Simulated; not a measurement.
Input (BLYP/def2-TZVPD):

Input:
```yaml
crystal:
  periodic: [false, false, false]
  atoms:
    - {symbol: B, position_ang: [0.31842589, -0.56037109, -0.14305916]}
    - {symbol: F, position_ang: [0.23682574, 0.07215484, 1.09084122]}
    - {symbol: F, position_ang: [-0.41372902, 0.23916243, -1.01136391]}
basis:
  gaussian:
    orbitals: def2-TZVPD
hamiltonian:
  xc: {name: BLYP}
total_charge: -1
output: {forces: true}
```

Output:

```
Functional definition: BLYP
integrals: 0.02 GiB planned
559 factors; their error is unknown
mean field: 0.25 GiB planned
mean field evaluation 1: about -6109.7511 eV, gradient 5.2e1 eV
mean field evaluation 2: about -6100.0162 eV, gradient 1.0e2 eV
mean field evaluation 4: about -6114.0841 eV, gradient 5.6e0 eV
mean field evaluation 8: about -6114.2087 eV, gradient 1.4e-2 eV
mean field evaluation 16: about -6114.2063 eV, gradient 3.7e-5 eV
mean field -6114.20633141 eV, -224.6929383216 hartree, gradient 2.8e-5 eV, S^2 0.000000; 0 other end points of the search recorded, 0 dependent functions left out
the calculation of the forces begins
reference -6114.20656700 eV, -224.6929469792 hartree; 12, 12 occupied and 105, 105 virtual orbitals, 559 factors
Total energy: -6114.20656700 eV, -224.6929469792 hartree
Atom 0 at     0.318426    -0.560371    -0.143059 Å, force     0.018694    -0.032899    -0.008399 eV/Å
Atom 1 at     0.236826     0.072155     1.090841 Å, force     0.105771    -0.013103     0.376192 eV/Å
Atom 2 at    -0.413729     0.239162    -1.011364 Å, force    -0.124465     0.046002    -0.367793 eV/Å
Dipole moment:    -0.360945     0.635197     0.162162 e Å
```
